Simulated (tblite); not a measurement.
C7H12NP.
Numbering: `[CH3:1][c:2]1[cH:3][cH:4][p:5]([N:6]([CH3:7])[CH3:8])[cH:9]1` (hydrogens: H10, H11, H12 on C1; H13 on C3; H14 on C4; H15, H16, H17 on C7; H18, H19, H20 on C8; H21 on C9)

Structure used (GFN2-xTB), in Å, numbered top down from 1:
```
atom  x, y, z in Å
C1     3.304    0.777    0.209
C2     1.982    0.084    0.196
C3     1.711   -0.983   -0.747
C4     0.474   -1.500   -0.667
P5    -0.380   -0.854    0.791
N6    -1.644    0.103    0.053
C7    -2.227    1.078    0.957
C8    -2.675   -0.702   -0.579
C9     0.933    0.369    0.993
H10    3.514    1.198   -0.774
H11    4.098    0.068    0.444
H12    3.319    1.576    0.946
H13    2.460   -1.296   -1.459
H14    0.121   -2.330   -1.258
H15   -2.867    0.631    1.728
H16   -2.834    1.770    0.370
H17   -1.430    1.640    1.441
H18   -2.209   -1.454   -1.213
H19   -3.338   -1.203    0.138
H20   -3.283   -0.047   -1.207
H21    0.963    1.091    1.792
```

Method: GFN2-xTB as coded in tblite; computed harmonic values from a numerical Hessian at the method's own geometry, unscaled. The method is semi-empirical: single wavenumbers can be off by several per cent or more. One conformer, not necessarily the lowest.

Harmonic wavenumbers (cm⁻¹): 38.9, 70.3, 105.8, 144.3, 194.8, 199.3, 239.4, 292.6, 307.0, 337.5, 354.5, 425.6, 494.1, 532.9, 597.6, 670.6, 760.8, 769.5, 770.8, 821.4, 879.2, 919.0, 965.1, 1007.2, 1022.0, 1033.1, 1070.6, 1096.0, 1123.9, 1137.7, 1177.5, 1218.4, 1223.2, 1340.7, 1396.9, 1406.4, 1416.7, 1472.9, 1475.5, 1476.8, 1482.5, 1487.8, 1495.8, 1518.8, 1610.9, 2888.8, 2889.3, 2975.8, 2979.0, 2999.1, 3012.5, 3025.7, 3028.2, 3045.5, 3067.6, 3083.8, 3088.7.

A = 2927, B = 925.3, C = 786.8 MHz; mass 141.071 u (most abundant isotopes); point group C1, symmetry number 1.

Task: What is the zero-point energy?

Result: Half the sum of the wavenumbers: 37833 cm⁻¹ = 108.17 kcal/mol.

Task: Entropy at 298.15 K, 1 bar (ideal gas, RRHO, classical rotation)?

Result: Translation 40.77, rotation 29.40, vibration 31.89: S = 102.1 cal/(mol K).

Task: And Cp and H(298.15 K) − H(0)?

Result: Cp = 41.48 cal/(mol K), of which vibrations give 33.53 (their classical limit is 57 R = 113.3); H(298.15 K) − H(0) = 7.42 kcal/mol without the zero-point energy, 5.05 from vibrations.

Task: Blend soft modes into free rotors: weight 1/[1 + (100 cm⁻¹/ν̃)⁴] for the oscillator and the rest for a rotor with moment μB/(μ + B), μ = h/(8π²ν), B = 10⁻⁴⁴ kg m². What vibrational entropy results?

Result: 29.38 cal/(mol K) in place of 31.89, which changes −T·S at 298.15 K by +0.75 kcal/mol.

Task: What must be added to the electronic energy to get the Gibbs energy at 298.15 K and 1 bar?

Result: ZPE + [H(298.15 K) − H(0)] − T·S = 108.17 + 7.42 − 30.43 = 85.16 kcal/mol.

Task: Which modes carry the vibrational entropy at 298.15 K?

Result: 38.9 cm⁻¹: 5.31; 70.3 cm⁻¹: 4.14; 105.8 cm⁻¹: 3.34; 144.3 cm⁻¹: 2.75; 194.8 cm⁻¹: 2.18; 199.3 cm⁻¹: 2.14 cal/(mol K); the other 51 give 12.02 together.

Hindered rotation and anharmonicity are outside this model. Other conformers, if any are populated, would add a mixing term that is left out. The structure is chiral; the term R ln 2 for an equal mix with its mirror image is left out.

The GFN2-xTB harmonic vibrations run behind this (21 atoms in its input) needed 0.91 s of wall time on one thread of Arm Neoverse V1. The host was shared, so the time is rough.
